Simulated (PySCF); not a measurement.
These compounds are isomers of formula C₉H₉N.

A. `C#C/C(C#N)=C/CC(=C)C`
B. `InChI=1S/C9H9N/c1-2-3-6-9-7-4-5-8-10-9/h3-5,7-8H,1,6H2`
C. `N#CC1=C(C)C=CC=C1C`

Spectrum 1. $^{1}$H NMR (300 MHz, computed): δ 6.93 (t, 1H), 5.30 (m, 1H), 5.21 (m, 1H), 3.33 (d, 2H), 2.74 (s, 1H), 1.90 (s, 3H). $^{13}$C{$^{1}$H} NMR (computed): δ 170.5 (CH), 150.6 (C), 120.9 (CH2), 119.7 (C), 102.3 (C), 89.7 (CH), 82.5 (C), 46.8 (CH2), 25.1 (CH3).

Spectrum 2. $^{1}$H NMR (300 MHz, computed): δ 7.60 (t, 1H), 7.40 (d, 2H), 2.69 (s, 6H). $^{13}$C{$^{1}$H} NMR (computed): δ 150.7 (C), 137.8 (CH), 132.0 (CH), 122.5 (C), 117.2 (C), 24.2 (CH3).

Spectrum 3. $^{1}$H NMR (300 MHz, computed): δ 8.80 (d, 1H), 7.93 (m, 1H), 7.56 (d, 1H), 7.25 (m, 1H), 5.58 (m, 1H), 5.01 (m, 2H), 3.59 (m, 2H). $^{13}$C{$^{1}$H} NMR (computed): δ 220.6 (C), 167.7 (C), 154.7 (CH), 142.3 (CH), 129.2 (CH), 126.0 (CH), 97.6 (CH), 77.8 (CH2), 45.1 (CH2).

PySCF calculation with PBE0/pcSseg-1 with gauge-including orbitals and coordinates at the GFN2-xTB level; no solvent model, non-relativistic Hamiltonian, single conformer, rapidly exchanging positions averaged.

References, each an isolated molecule treated in the same way: $^{1}$H and $^{13}$C vs TMS. Where no couplings were computed, multiplicities follow the n + 1 count of equivalent neighbours, and m marks all less simple cases (inequivalent or close neighbours, rings, F or P nearby). Shifts are as computed. Against solution values, carbons near 30 ppm lie about +3 ppm off and those near 130 ppm about +5 ppm. Of 1211 compounds with measured shifts, 218 miss one by over three times the rms of a fit or turn the order of signals round; such compounds aren't used in these exercises.

Question: Match each spectrum to its structure.

Answer: 1–A, 2–C, 3–B.

- Spectrum 1 (A): 9 $^{13}$C signals; δC 150.6 is a fully substituted alkene carbon; δC 120.9 is a terminal =CH2 carbon.
- Spectrum 2 (C): 6 $^{13}$C signals; δC 137.8 is an aromatic CH; δC 132.0 is an aromatic CH.
- Spectrum 3 (B): 9 $^{13}$C signals; δC 220.6 is a central carbon of an allene; δC 154.7 is an aromatic CH next to a ring nitrogen.

Run times: 3 timed runs behind this (PBE0/pcSseg-1 NMR shielding; inputs of 19 atoms) needed 33 to 40 s of wall time each, on one thread (processor not recorded).
